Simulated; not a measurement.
The numbers below are computed, except where a source is named.
Charge is removed step by step from the 6d level of Np, starting from [Rn] 5f4 6d1 7s2. Code: a radial shooting solver on a logarithmic mesh with Libxc functionals. Model: scalar-relativistic Kohn-Sham, PBE, spin-unpolarised, spherical densities, point nucleus.

removed (e),E - E(0) (eV),eigenvalue (eV),E minus straight line (eV)
0,0.000,-2.263,0.000
0.1,0.255,-2.838,-0.283
0.2,0.568,-3.433,-0.508
0.3,0.942,-4.045,-0.672
0.4,1.378,-4.674,-0.774
0.5,1.877,-5.318,-0.813
0.6,2.441,-5.977,-0.786
0.7,3.072,-6.651,-0.693
0.8,3.772,-7.338,-0.532
0.9,4.540,-8.037,-0.301
1,5.379,-8.749,0.000

Removing the whole electron costs 5.379 eV by Delta-SCF, against 2.263 eV from minus the eigenvalue at the starting occupation. Slater's transition state (half an electron removed) gives 5.318 eV. Integrating minus the eigenvalue over the occupation (Janak's theorem) gives 5.380 eV. In this scalar-relativistic scheme the density is built from large components alone, so the theorem holds only approximately. The mean slope of the eigenvalue, de/dn, is 6.49 eV per electron.

Run times: 11 timed runs behind this needed 0.22 to 0.24 s of wall time each (median 0.22 s), on one thread (processor not recorded).
